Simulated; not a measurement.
The numbers below are computed, except where a source is named.
Neutral roentgenium, 111 electrons, occupied as [Rn] 5f14 6d10 7s1 (a chosen configuration; the ground configuration is not known).

Level of theory: scalar-relativistic Kohn-Sham, PBE, spin-polarised, spherical densities, point nucleus; open shells are filled with parallel spins first (spin-orbit coupling, left out, can overturn this in heavy ions); hard spherical wall at 6 bohr (a radial shooting solver on a logarithmic mesh with Libxc functionals).

Energy parts (eV):
part                       energy
total                 -1249656.57
kinetic                1671081.64
electron-nucleus      -3348249.32
Hartree                 445825.13
exchange-correlation    -18314.03

Orbitals (lengths in bohr, moments of r in powers of bohr; <r^-3> diverges for s and p1/2; r(max) is where P^2 peaks):
orbital  occ.  eigenvalue (eV)    r(max)  <r^-3>   <1/r>
1s up       1        -188950.2  0.005326       -   187.6
1s down     1        -188950.2  0.005326       -   187.6
2s up       1        -38300.71   0.03465       -   44.08
2s down     1        -38300.71   0.03465       -   44.08
2p up       3        -28723.83   0.03225  111500   30.99
2p down     3        -28723.82   0.03225  111500   30.99
3s up       1        -10224.44    0.1004       -   15.64
3s down     1        -10224.43    0.1004       -   15.64
3p up       3        -7672.228    0.1093   29240   12.12
3p down     3        -7672.221    0.1093   29240   12.12
3d up       5        -6140.468   0.09051    2591   10.92
3d down     5        -6140.461   0.09051    2591   10.92
4s up       1        -2897.827    0.2228       -   6.814
4s down     1        -2897.817    0.2228       -   6.814
4p up       3        -2074.309    0.2499    8453   5.501
4p down     3        -2074.297    0.2499    8453   5.501
4d up       5        -1491.340    0.2527   705.3   4.923
4d down     5        -1491.327    0.2527   705.3   4.923
4f up       7        -945.8807    0.2131   165.4   4.565
4f down     7        -945.8687    0.2131   165.4   4.565
5s up       1        -738.7451    0.4450       -   3.213
5s down     1        -738.7315    0.4450       -   3.213
5p up       3        -466.5371    0.5110    2392   2.611
5p down     3        -466.5201    0.5110    2392   2.612
5d up       5        -255.5270    0.5626   175.4   2.227
5d down     5        -255.5016    0.5625   175.4   2.227
5f up       7         -62.3705    0.6258   29.24   1.779
5f down     7         -62.3398    0.6258   29.25   1.779
6s up       1        -126.7617    0.8868       -   1.446
6s down     1        -126.7345    0.8869       -   1.446
6p up       3         -55.4581     1.085   457.2   1.095
6p down     3         -55.3819     1.085   458.5   1.096
6d up       5          -5.9767     1.451   16.55  0.7016
6d down     5          -5.5769     1.443   16.94  0.7078
6f up       0          12.6339     3.912  0.2193  0.2938
6f down     0          13.0953     3.943  0.2109  0.2917
7s up       1          -8.2660     2.145       -  0.5065
7s down     0          -7.6186     2.137       -  0.5067
7p up       0           1.1745     3.124   39.02  0.3631
7p down     0           1.7255     3.161   37.64  0.3598
7d up       0          10.1778     4.105   4.943  0.3494
7d down     0          10.5135     4.110   4.811  0.3463

The highest occupied level is 6d down at -5.577 eV. The configuration is held as typed, so some empty levels lie below it. The density falls to 0.001 e/bohr^3 at r = 4.29 bohr.

Cost: the calculation behind this took 0.53 s (wall time) on one thread (processor not recorded).
